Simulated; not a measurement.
Reactions of C₆H₁₄Si, SMILES `CC(C)[Si]C(C)C`.

Calculated with an electronic-structure code (gas phase, PBE0-D4/def2-TZVP geometries, no zero-point term in ΔE). CCSD(T)/CBS adds triple-zeta CCSD(T) − MP2 to the extrapolated MP2 energy (def2 sets, frozen cores). This one scheme is used for every species, atoms too. DFT in def2-TZVPP. B3LYP here is the variant with VWN-RPA as its local correlation; programs differ in this. Open shells (•) are unrestricted, without spin–orbit coupling. Spin–orbit coupling would lower the free atoms: a little for C, Si. Elements past krypton have def2 core potentials. Bonds to Sn are less sure, by a few kJ/mol each and by 10 to 20 or more in all where they break to atoms, as the def2 sets lack core-valence functions. Each species was taken in one conformer, which may not be the lowest.

| reaction | B3LYP-D4 (kJ/mol) | CCSD/CBS(def2) (kJ/mol) | PBE0-D4 (kJ/mol) |
| --- | --- | --- | --- |
| `CC(C)[Si]C(C)C` → 6 C• + 14 H• + Si• | 8099 | 7992 | 8140 |
| `CC(C)[Si]C(C)C` + H–F → `CC(C)[Si]F` + `CCC` | -195 | -190 | -182 |
| `CC(C)[Si]C(C)C` + `[NH2][AlH2]` → `CC(C)[NH][AlH2]` + `CC(C)[SiH]` | 48 | 53 | 40 |
| `CC(C)[Si]C(C)C` + `[OH][Sn][OH]` → `CC(C)[O][Sn][OH]` + `CC(C)[SiH]` | 56 | 67 | 55 |
| `CC(C)[Si]C(C)C` + H₂ → `CC(C)[SiH]` + `CCC` | -34 | -35 | -43 |
| `CC(C)[Si]C(C)C` + HCl → `CC(C)[Si]Cl` + `CCC` | -165 | -161 | -161 |
| `CC(C)[Si]C(C)C` + `[OH][Sn][SH]` → `CC(C)[O][Sn][SH]` + `CC(C)[SiH]` | 44 | 54 | 42 |
| `CC(C)[Si]C(C)C` + H₂O → `CC(C)[Si]O` + `CCC` | -162 | -156 | -152 |
| `CC(C)[Si]C(C)C` → `CC(C)[SiH]` + `C=CC` | 115 | 123 | 128 |
| `CC(C)[Si]C(C)C` + NH₃ → `CC(C)[Si]N` + `CCC` | -140 | -137 | -135 |

Question: Give the CCSD(T)/CBS values in the same order. (An estimate is asked.)

Answer: The calculation gave: 8089, -184, 52, 66, -30, -158, 51, -152, 124, -134 kJ/mol.

Largest T1 diagnostic: 0.018, for `[OH][Sn][OH]`.

Wall times of runs on species here (2 to 21 atoms): PBE0-D4/def2-TZVPP single point (19 runs), 0.05 to 4.6 s each on 2 to 4 threads, plus one NVIDIA H100 GPU for 3 of the runs; PBE0-D4/def2-TZVP vibrational analysis (16 runs), 0.15 s to 4.3 min each on 2 to 4 threads. They ran on various AMD EPYC and Arm Neoverse processors (where recorded). Some hosts and some GPUs were shared, and the program was a development build.
